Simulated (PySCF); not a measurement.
Zn(k2OAc)2 (C4H6O4Zn), SMILES CC1[O][Zn]2([O]C(C)=[O]->2)<-[O]=1. Atoms are numbered in the order given.

```xyz
15

Zn     0.0069     0.0014     0.0013
C      0.0979     2.3691    -3.0630
C      0.0805     1.4410    -1.8787
O     -0.4289     0.2698    -1.9833
O      0.5510     1.8272    -0.7508
H      0.9688     3.0470    -3.0100
H      0.0947     1.7960    -4.0071
H     -0.8192     2.9931    -3.0351
C     -0.1339    -2.3768     3.0557
C     -0.0707    -1.4386     1.8810
O     -1.0420    -0.6374     1.6420
O      0.9430    -1.4546     1.0969
H      0.8823    -2.6063     3.4233
H     -0.7628    -1.9524     3.8585
H     -0.5986    -3.3277     2.7226
```
Charge 0, spin multiplicity 1.

Geometry optimised at PBE-D3(BJ)/def2-SVP. The isomer is the one that the SMILES or the coordinates give; other isomers of the formula were not compared. One conformer was computed; it need not be the lowest.

All values below come from PySCF with M06-2X/def2-SVP.

ESP charges are fitted to the potential on shells at 1.4 to 2.0 van der Waals radii. Atomic charges (e):

```json
[
 {"atom": "Zn1", "Löwdin": "0.87", "Mulliken": "0.91", "IAO": "1.48", "ESP fit": "1.07", "meta-Löwdin": "1.36"},
 {"atom": "C2", "Löwdin": "-0.08", "Mulliken": "-0.03", "IAO": "-0.44", "ESP fit": "-0.64", "meta-Löwdin": "-0.32"},
 {"atom": "C3", "Löwdin": "0.09", "Mulliken": "0.25", "IAO": "0.53", "ESP fit": "0.84", "meta-Löwdin": "0.51"},
 {"atom": "O4", "Löwdin": "-0.31", "Mulliken": "-0.46", "IAO": "-0.66", "ESP fit": "-0.65", "meta-Löwdin": "-0.63"},
 {"atom": "O5", "Löwdin": "-0.31", "Mulliken": "-0.46", "IAO": "-0.66", "ESP fit": "-0.65", "meta-Löwdin": "-0.63"},
 {"atom": "H6", "Löwdin": "0.05", "Mulliken": "0.08", "IAO": "0.16", "ESP fit": "0.19", "meta-Löwdin": "0.12"},
 {"atom": "H7", "Löwdin": "0.05", "Mulliken": "0.08", "IAO": "0.16", "ESP fit": "0.19", "meta-Löwdin": "0.12"},
 {"atom": "H8", "Löwdin": "0.06", "Mulliken": "0.09", "IAO": "0.17", "ESP fit": "0.19", "meta-Löwdin": "0.13"},
 {"atom": "C9", "Löwdin": "-0.08", "Mulliken": "-0.03", "IAO": "-0.44", "ESP fit": "-0.62", "meta-Löwdin": "-0.32"},
 {"atom": "C10", "Löwdin": "0.09", "Mulliken": "0.25", "IAO": "0.53", "ESP fit": "0.84", "meta-Löwdin": "0.51"},
 {"atom": "O11", "Löwdin": "-0.31", "Mulliken": "-0.46", "IAO": "-0.66", "ESP fit": "-0.65", "meta-Löwdin": "-0.63"},
 {"atom": "O12", "Löwdin": "-0.31", "Mulliken": "-0.46", "IAO": "-0.66", "ESP fit": "-0.65", "meta-Löwdin": "-0.63"},
 {"atom": "H13", "Löwdin": "0.05", "Mulliken": "0.08", "IAO": "0.16", "ESP fit": "0.18", "meta-Löwdin": "0.12"},
 {"atom": "H14", "Löwdin": "0.05", "Mulliken": "0.08", "IAO": "0.16", "ESP fit": "0.18", "meta-Löwdin": "0.12"},
 {"atom": "H15", "Löwdin": "0.06", "Mulliken": "0.09", "IAO": "0.17", "ESP fit": "0.19", "meta-Löwdin": "0.13"}
]
```
